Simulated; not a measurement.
Consider the ligand exchange at the Si–C bond: `CC1([SiH3])C[SiH2]1` + `OC(O)(O)O` → `OC(O)(O)O[SiH3]` + `CC1C[SiH2]1`.

Computed with an electronic-structure code on PBE0-D4/def2-TZVP structures; ΔE is electronic, products minus reactants. CCSD(T)/CBS is the MP2 limit (def2-TZVPP, def2-QZVPP) plus CCSD(T) − MP2 in def2-TZVPP, frozen cores. Functionals use def2-TZVPP. B3LYP here is the variant with VWN-RPA as its local correlation; programs differ in this. Each species was taken in one conformer, which may not be the lowest.

`CC1([SiH3])C[SiH2]1`:

Cartesian coordinates in Å:
```
C -0.397 -0.983 1.263
C -0.024 -0.067 0.113
Si 0.395 1.678 0.583
C 0.871 -0.700 -0.986
Si -0.847 -0.316 -1.536
H 0.451 -1.126 1.942
H -1.229 -0.579 1.846
H -0.699 -1.974 0.909
H -0.745 2.317 1.297
H 0.704 2.467 -0.642
H 1.589 1.725 1.477
H 1.702 -0.109 -1.361
H 1.143 -1.738 -0.815
H -1.098 0.832 -2.432
H -1.816 -1.426 -1.658
```

`OC(O)(O)O`:

Cartesian coordinates in Å:
```
O -1.249 0.516 -0.290
C 0.000 0.000 0.000
O 0.417 -0.981 -0.880
O -0.074 -0.576 1.254
O 0.905 1.041 -0.085
H -1.148 1.091 -1.056
H -0.081 -1.779 -0.673
H -0.556 0.035 1.820
H 1.786 0.652 -0.091
```

`OC(O)(O)O[SiH3]`:

Z-matrix (Å, degrees):
```
C
O 1 1.386
O 1 1.378 2 113.1
O 1 1.385 2 107.0 3 -118.9
O 1 1.378 2 108.7 3 118.7
H 2 0.963 1 107.2 3 -74.8
H 3 0.963 1 107.1 2 -67.2
H 4 0.963 1 107.3 2 -38.1
Si 5 1.664 1 123.0 2 159.5
H 9 1.484 5 110.6 1 -77.1
H 9 1.481 5 104.2 1 165.3
H 9 1.481 5 111.7 1 45.6
```

`CC1C[SiH2]1`:

Cartesian coordinates in Å:
```
C -1.283 -0.258 -0.828
C 0.183 -0.286 -0.475
C 0.564 -0.600 0.985
Si 1.026 1.100 0.423
H -1.856 0.322 -0.100
H -1.705 -1.269 -0.844
H -1.449 0.193 -1.809
H 0.799 -0.812 -1.202
H -0.271 -0.707 1.674
H 1.336 -1.346 1.144
H 0.214 2.245 0.888
H 2.443 1.417 0.143
```

| level | ΔE (eV) |
| --- | --- |
| PBE-D4 | -0.62 |
| r2SCAN-D4 | -0.73 |
| PBE0-D4 | -0.65 |
| B3LYP-D4 | -0.77 |
| CCSD/def2-TZVPP | -0.77 |
| MP2/def2-QZVPP | -0.71 |
| SCS-MP2/def2-QZVPP | -0.77 |
| MP2/CBS(def2) | -0.70 |

**Question.** What does CCSD(T)/CBS give? (Best estimate.)

**Answer.** The program gave: -0.72 eV. The listed levels differ from it by 0.10, -0.01, 0.07, -0.05, -0.05, 0.01, -0.05, 0.02 eV.

Largest T1 diagnostic among the species: 0.012.

In def2-TZVPP, CCSD(T) changes the Hartree–Fock value by +0.24 eV (the triples alone add +0.04 eV) and MP2 changes it by +0.27 eV. The D4 term adds +0.07 eV with B3LYP and +0.04 eV with PBE0; it sums over pairs of atoms, weighted by their polarisabilities, and B3LYP, whose exchange is more repulsive, gets the larger term.

CCSD(T)/CBS has its own doubt, a few kJ/mol and more with outer-core shells, so smaller differences from it don't rank the levels.

Wall times of runs on species here (9 to 15 atoms): PBE-D4/def2-TZVPP single point (4 runs), 2.5 to 4.3 s each on 2 to 4 threads; PBE0-D4/def2-TZVPP single point (4 runs), 3 to 4.5 s each on 2 to 4 threads; B3LYP-D4/def2-TZVPP single point (4 runs), 4.7 to 7.5 s each on 2 to 4 threads; PBE0-D4/def2-TZVP relaxation (4 runs), 26 to 32 s each on 2 to 4 threads; PBE0-D4/def2-TZVP vibrational analysis (2 runs), 2.4 to 3.8 min each on 2 threads; CCSD(T)/def2-TZVPP single point (4 runs), 3.1 to 10 min each on 2 to 4 threads. They ran on various AMD EPYC and Arm Neoverse processors. The hosts were shared, and the program was a development build.
